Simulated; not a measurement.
A set of 12 reactions (bond dissociation), with CCSD(T)/CBS values in kJ/mol:

```json
{"reaction": "`[CH3][Ge]([F])([F])[Br]` → `[CH3]`• + `[F][Ge]([F])[Br]`•", "ΔE": "381.4"}
{"reaction": "`C[SiH2][O][GeH3]` → `[CH3]`• + `[SiH2][O][GeH3]`•", "ΔE": "404.9"}
{"reaction": "`NBN` → `N[B]N`• + H•", "ΔE": "475.7"}
{"reaction": "`ClBBr` → `[BH]Br`• + Cl•", "ΔE": "519.9"}
{"reaction": "`FC(Cl)(I)I` → `F[C](Cl)I`• + I•", "ΔE": "226.9"}
{"reaction": "`FC(F)(F)S` → `F[C](F)F`• + `[SH]`•", "ΔE": "337.7"}
{"reaction": "`FC[SiH](F)S` → `[CH2]F`• + `F[SiH]S`•", "ΔE": "374.9"}
{"reaction": "`[NH2][InH][Cl]` → Cl• + `[NH2][InH]`•", "ΔE": "424.0"}
{"reaction": "`CO[AsH][SiH3]` → `CO[AsH]`• + `[SiH3]`•", "ΔE": "264.4"}
{"reaction": "`N[SiH](N)F` → H• + `N[Si](N)F`•", "ΔE": "430.1"}
{"reaction": "`C[SiH2]SCF` → `[CH2]F`• + `C[SiH2][S]`•", "ΔE": "332.1"}
{"reaction": "`C[O][Ga]([SH])[O]C` → `C[O][Ga][SH]`• + `C[O]`•", "ΔE": "409.9"}
```

Program: an electronic-structure code. Geometries: PBE0-D4/def2-TZVP. ΔE: electronic, gas phase. CCSD(T)/CBS is the MP2 limit (def2-TZVPP, def2-QZVPP) plus CCSD(T) − MP2 in def2-TZVPP, frozen cores. This one scheme is used for every species, atoms too. DFT in def2-TZVPP. B3LYP here is the variant with VWN-RPA as its local correlation; programs differ in this. Open shells (•) are unrestricted, without spin–orbit coupling. Spin–orbit coupling would lower the free atoms: a little for Cl; strongly for I. Elements past krypton have def2 core potentials. For As, Br, Ga, Ge, I, In outer-core shells are correlated without core-valence functions, so the limit isn't a true one: a few kJ/mol of doubt a bond, and 10 to 20 or more in all where bonds break to atoms. Scalar relativity is left out up to krypton. One conformer a species, not always the lowest.

**Question.** Give the mean, mean absolute and largest difference (level minus CCSD(T)/CBS, kJ/mol) for: PBE-D4, PBE0-D4, B3LYP-D4, ωB97M-V, B2PLYP, r2SCAN, PBE0, B3LYP, HF/def2-TZVPP, SCS-MP2/def2-TZVPP, HF/def2-QZVPP, SCS-MP2/def2-QZVPP, HF/CBS(def2), MP2/CBS(def2). (Estimate.)

**Answer.** The program gave:
```
             level    mean  mean absolute  largest
            PBE-D4   -20.1           20.7    -51.0
           PBE0-D4   -20.0           20.0    -45.1
          B3LYP-D4   -26.3           26.3    -51.2
           ωB97M-V    -5.3            9.2    -29.9
            B2PLYP   -22.8           22.8    -36.6
            r2SCAN   -30.8           30.8    -54.4
              PBE0   -25.7           25.7    -54.1
             B3LYP   -36.8           36.8    -67.2
     HF/def2-TZVPP  -122.9          122.9   -171.5
SCS-MP2/def2-TZVPP    -2.6            4.4     11.3
     HF/def2-QZVPP  -123.6          123.6   -171.8
SCS-MP2/def2-QZVPP     5.3            5.3     19.8
      HF/CBS(def2)  -123.7          123.7   -171.8
     MP2/CBS(def2)    15.0           18.5     37.8
```

The largest T1 diagnostic in the set is 0.019, for `[NH2][InH]`• (customary mark 0.045).

CCSD(T)/CBS is a level of theory with its own doubt, and the functionals carry their triple-zeta basis error, so these figures describe this set and don't rank the functionals.

Wall times of runs on species here (2 to 13 atoms): PBE-D4/def2-TZVPP single point (29 runs), 0.45 to 14 s each on 2 to 4 threads, plus one NVIDIA H100 GPU for one of the runs; B3LYP-D4/def2-TZVPP single point (29 runs), 0.45 to 22 s each on 2 to 4 threads, plus one NVIDIA H100 GPU for one of the runs; wB97M-V/def2-TZVPP single point (29 runs), 1.4 to 37 s each on 2 to 4 threads, plus one NVIDIA H100 GPU for one of the runs; MP2/def2-QZVPP single point (22 runs), 5.5 to 72 s each on 2 to 4 threads, plus one NVIDIA H100 GPU for 2 of the runs; PBE0-D4/def2-TZVP relaxation (29 runs), 1.4 s to 2.6 min each on 2 to 4 threads, plus one NVIDIA H100 GPU for one of the runs; PBE0-D4/def2-TZVP vibrational analysis (27 runs), 3.1 s to 13 min each on 2 to 4 threads. They ran on various AMD EPYC, Arm Neoverse and Intel Xeon processors (where recorded). Some hosts and some GPUs were shared, so the times are rough. The program was a development build.
